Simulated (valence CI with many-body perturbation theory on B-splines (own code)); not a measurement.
## Missing levels of Ra VII

Level of theory: configuration interaction combined with many-body perturbation theory (CI+MBPT): four valence electrons over a frozen Dirac-Fock core [Xe] 4f14 5d10, a basis of 11 s, 11 p, 9 d, 7 f, 5 g, 2 h, 1 i functions for each j, with the one-electron correlation potential Σ1 (screened to all orders), the two-electron term Σ2, the three-electron term Σ3, Breit, model QED; selected single and double excitations, second order for the rest, scaled by the run's own slope (own B-spline code, finite nucleus).

Against measured spectra of neutral and singly charged lanthanides and actinides this method errs by a few hundred cm⁻¹ within a configuration and by up to about 5,000 between configurations. No measured levels were compared; by estimate levels hold to about 250 cm⁻¹ or 0.2 % of their energy and the worst to 1 %, as in measured heavy ions of charge 2 to 7; those with d or f electrons hold less well. Core correlation moves these levels by up to 16000 cm⁻¹, and in measured spectra 5 to 20 % of such shifts remained as error; rates that hang on mixing are uncertain with them. The list stops below the first excitations out of the core.

| Level | E (cm⁻¹) |
| --- | --- |
| (6s^2 6p1/2^2) J=0 | 0.0 |
| (6s^2 6p1/2 6p3/2) J=1 | 52460 |
| (6s^2 6p1/2 6p3/2) J=2 | 58704 |
| (6s^2 6p3/2^2) J=2 | 116610 |
| (6s^2 6p3/2^2) J=0 | 132700 |
| (6s 6p1/2^2 6p3/2) J=2 | 175140 |
| (5f5/2 6s^2 6p1/2) J=3 | ? |
| (6s 6p1/2^2 6p3/2) J=1 | 195320 |
| (5f7/2 6s^2 6p1/2) J=3 | 201870 |
| (5f5/2 6s^2 6p1/2) J=2 | ? |
| (5f7/2 6s^2 6p1/2) J=4 | 204030 |
| (6s 6p1/2 6p3/2^2) J=2 [a] | ? |
| (6s^2 6p1/2 6d3/2) J=2 | 225580 |
| (6s 6p1/2 6p3/2^2) J=3 | 232660 |
| (6s^2 6p1/2 6d3/2) J=1 | 243290 |
| (6s^2 6p1/2 6d5/2) J=2 | ? |
| (6s^2 6p1/2 6d5/2) J=3 | 248610 |
| (6s 6p1/2 6p3/2^2) J=0 | ? |
| (5f5/2 6s^2 6p3/2) J=3 | ? |
| (6s 6p1/2 6p3/2^2) J=1 [a] | 256360 |

Levels are named by their leading jj configuration (3d3/2^4 stands for four electrons in 3d with j = 3/2), which in mixed levels can hold well under half, so a name can repeat and another be missing. Letters in brackets count levels of one name in rising energy.

Q: The levels stand in rising order. What does the calculation give for the missing energies?

A: (5f5/2 6s^2 6p1/2) J=3 194740; (5f5/2 6s^2 6p1/2) J=2 203820; (6s 6p1/2 6p3/2^2) J=2 [a] 221870; (6s^2 6p1/2 6d5/2) J=2 248350; (6s 6p1/2 6p3/2^2) J=0 248870; (5f5/2 6s^2 6p3/2) J=3 253600.

The run behind this took 7 min (wall time) on one thread of Intel Xeon at 2.3 GHz. The host was shared, so the time is rough.
